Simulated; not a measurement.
The numbers below are computed, except where a source is named.
Problem. Ac3+, 86 electrons, occupied as [Hg] 6p5 7s1 (not the ground configuration). Level of theory: scalar-relativistic Kohn-Sham, PBE, spin-polarised, spherical densities, finite nucleus; open shells are filled with parallel spins first (spin-orbit coupling, left out, can overturn this in heavy ions); Fermi nuclear charge, rms radius 5.6697 fm (a radial shooting solver on a logarithmic mesh with Libxc functionals). Some entries of the table are withheld. Estimate them.

| orbital | occ. | eigenvalue (eV) | <r> (bohr) |
|---|---|---|---|
| 1s up | 1 | -107016.6 | 0.01433 |
| 1s down | 1 | -107016.6 | 0.01433 |
| 2s up | 1 | -19780.60 | 0.06021 |
| 2s down | 1 | -19780.58 | 0.06021 |
| 2p up | 3 | -16625.67 | 0.05562 |
| 2p down | 3 | -16625.64 | 0.05562 |
| 3s up | 1 | -4953.168 | 0.1553 |
| 3s down | 1 | -4953.138 | 0.1553 |
| 3p up | 3 | -4069.072 | 0.1588 |
| 3p down | 3 | -4069.039 | 0.1588 |
| 3d up | 5 | -3260.121 | 0.1442 |
| 3d down | 5 | -3260.089 | 0.1442 |
| 4s up | 1 | -1250.841 | 0.3378 |
| 4s down | 1 | -1250.791 | 0.3378 |
| 4p up | 3 | -961.4973 | 0.3625 |
| 4p down | 3 | -961.4441 | 0.3625 |
| 4d up | 5 | -656.1448 | 0.3773 |
| 4d down | 5 | -656.0855 | 0.3773 |
| 4f up | 7 | -327.6420 | 0.3787 |
| 4f down | 7 | -327.5792 | 0.3787 |
| 5s up | 1 | -289.1478 | 0.7142 |
| 5s down | 1 | -289.0201 | 0.7141 |
| 5p up | 3 | -201.7917 | 0.8043 |
| 5p down | 3 | -201.6612 | 0.8040 |
| 5d up | 5 | (1) | 0.9590 |
| 5d down | 5 | (2) | 0.9573 |
| 6s up | 1 | (3) | 1.576 |
| 6s down | 1 | (4) | 1.570 |
| 6p up | 3 | -44.9545 | 1.893 |
| 6p down | 2 | -43.9078 | 1.887 |
| 7s up | 1 | -22.5726 | (5) |
| 7s down | 0 | -21.4289 | (6) |

Solution. 
(1) 5d up eigenvalue (eV): -106.6901
(2) 5d down eigenvalue (eV): -106.4724
(3) 6s up eigenvalue (eV): -66.2972
(4) 6s down eigenvalue (eV): -65.4346
(5) 7s up <r> (bohr): 3.382
(6) 7s down <r> (bohr): 3.364

Timing: the run behind this took 0.37 s of wall time on one thread (processor not recorded).
